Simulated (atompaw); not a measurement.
# What the settings do to the PAW (atompaw) potential of In (Z = 49)

Base potential:

* Element: indium
* Generator: atompaw 4.2.0.5
* Type: PAW
* Functional: PBE
* Relativity: scalar-relativistic
* Frozen core: [Kr]
* Valence charge: 13
* Reference configuration: 4d10 5s1 5p0 (charge +2)
* Partial waves: 5s (bound); 5s channel at 1.9 Ry; 5p (bound, empty); 5p channel at 2 Ry; 4d (bound); 4d channel at 0.05 Ry
* Local potential: troulliermartins scheme with l = 3 at 0 Ry, radius 2.10 bohr
* Core correction: smooth core density matched at 1.25 bohr
* Augmentation charge: besselshape compensation charge, radius 1.70 bohr; PAW radius 2.15 bohr; waves and projectors: bloechl

Cutoffs, loose and tight: the cutoffs (Ry, on a coarse ladder) from which the occupation-weighted sum of valence levels, in a spherical-Bessel basis at the reference potential, stays within 10 and 1 mRy of its value at 400 Ry. They see the waves, projectors and local potential, not the compensation charge or the core. A dash means not determined.

A true bound ghost makes a file unfit for plane-wave use even where its test errors are small: the radial tests pick states by their node count and pass the ghost by.

| change | outcome | cutoff, loose | cutoff, tight | bound ghosts |
| --- | --- | --- | --- | --- |
| base | generated | 50 Ry | 90 Ry | s, p |
| waves 5s (bound): rc 2.00 bohr; 5s channel at 1.9 Ry: rc 2.00 bohr; 5p (bound): rc 2.15 bohr; 5p channel at 2 Ry: rc 2.15 bohr; 4d (bound): rc 2.15 bohr; 4d channel at 0.05 Ry: rc 2.15 bohr; augmentation besselshape compensation charge, radius 1.70 bohr; PAW radius 2.15 bohr; waves and projectors: modrrkj vanderbiltortho | failed: atompaw: The overlap operator has at least one negative eigenvalue! | – | – | – |
| core correction smooth core density matched at 2.10 bohr | generated | 50 Ry | 90 Ry | s, p |
| wave 5s channel at 1.9 Ry becomes 5s channel at 5.19 Ry | generated | 50 Ry | 90 Ry | s, p |
| all radii scaled by about 0.96 (s 1.92, p 2.06, d 2.06 bohr); local potential troulliermartins scheme with l = 3 at 0 Ry, radius 2.02 bohr; augmentation besselshape compensation charge, radius 1.64 bohr; PAW radius 2.06 bohr; waves and projectors: bloechl; core correction smooth core density matched at 1.20 bohr | failed: atompaw: terminating projector 1000 | – | – | – |
| augmentation besselshape compensation charge, radius 1.26 bohr; PAW radius 2.15 bohr; waves and projectors: bloechl | generated | 50 Ry | 90 Ry | s, p |
| local potential vpsmatchnc scheme with l = 3 at 0 Ry, radius 2.10 bohr | generated | 110 Ry | 140 Ry | s, p |

Question: What comes out with this change to the base: waves 5s (bound): rc 2.00 bohr; 5s channel at 1.9 Ry: rc 2.00 bohr; 5p (bound): rc 2.15 bohr; 5p channel at 2 Ry: rc 2.15 bohr; 4d (bound): rc 2.15 bohr; 4d channel at 0.05 Ry: rc 2.15 bohr; augmentation besselshape compensation charge, radius 1.70 bohr; PAW radius 2.15 bohr; waves and projectors: custom rrkj gramschmidtortho?

Answer: outcome: generated; cutoff, loose: 25 Ry; cutoff, tight: 40 Ry; bound ghosts: s.

Time and hardware: 8 timed runs behind this (2 unconverged or failed) lasted 0.83 to 1.1 s of wall time each (median 1.1 s), on one thread (processor not recorded).
